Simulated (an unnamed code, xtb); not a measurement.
Species: YO2 (charge 0, doublet). The spin state was set by rule; other spins were not relaxed. SMILES: [O]=[Y]=[O]

Atoms: Y1, O2, O3. Bonds: Y1-O2, Y1-O3.

Optimised bond lengths (Å) and angles (degrees) at several levels: GFN-FF with xtb; GFN2-xTB with xtb; SVWN5/def2-TZVP with the unnamed code; PBE/def2-TZVP with the unnamed code; r2SCAN/def2-TZVP with the unnamed code; PBE0/def2-TZVP with the unnamed code; wB97X-V/def2-TZVP with the unnamed code.

```tsv
coordinate	GFN-FF	GFN2-xTB	SVWN5/def2-TZVP	PBE/def2-TZVP	r2SCAN/def2-TZVP	PBE0/def2-TZVP	wB97X-V/def2-TZVP
Y1-O2	1.890	1.877	1.891	1.913	…	1.895	1.894
O2-Y1-O3	180.0	86.7	123.4	123.3	…	128.1	132.8
```

Q: What belongs in the gaps?

A: 
- Y1-O2, r2SCAN/def2-TZVP: 1.906
- O2-Y1-O3, r2SCAN/def2-TZVP: 127.2
